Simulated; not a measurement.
Basis sets compared for YC4⁺. Charge 1, multiplicity 1. Geometry B3LYP-D4/def2-SVP. The program on 4 threads of Intel Xeon Platinum 8259CL on a shared host; times are rough, and most runs start from earlier orbitals.

```xyz
5

Y     0.293   -2.115   -1.049
C    -0.112    0.805    0.399
C    -0.274    1.974    0.979
C    -0.285   -0.097   -0.731
C     0.378   -0.567    0.401
```

In the def2 sets Y takes a core potential; there is no spin–orbit coupling. The restricted singlet is unstable towards broken spin symmetry in Hartree–Fock (as tested in another run); at PBE-D4/def2-SVP, PBE-D4/def2-TZVP, PBE0-D4/def2-SVP, PBE0-D4/def2-TZVP this wasn't settled. No other spin state of charge 1 was run. Another isomer (singlet) lies 2.90 eV lower at PBE0-D4/def2-TZVP; other spin states weren't run for this one.

```tsv
level	functions	energy (Eh)	HOMO (eV)	LUMO (eV)	wall time
PBE-D4/def2-SVP	87	-189.9200	-9.89	-8.55	0.95 s
PBE0-D4/def2-SVP	87	-189.8994	-10.69	-7.78	1.3 s
```

Problem. Estimate the rows for PBE-D4/def2-TZVP (with forces), PBE0-D4/def2-TZVP.

Solution. 
```csv
level,functions,energy (Eh),HOMO (eV),LUMO (eV),wall time
PBE-D4/def2-TZVP (with forces),164,-190.0956,-9.86,-8.55,2.7 s
PBE0-D4/def2-TZVP,164,-190.0754,-10.65,-7.78,3.4 s
```
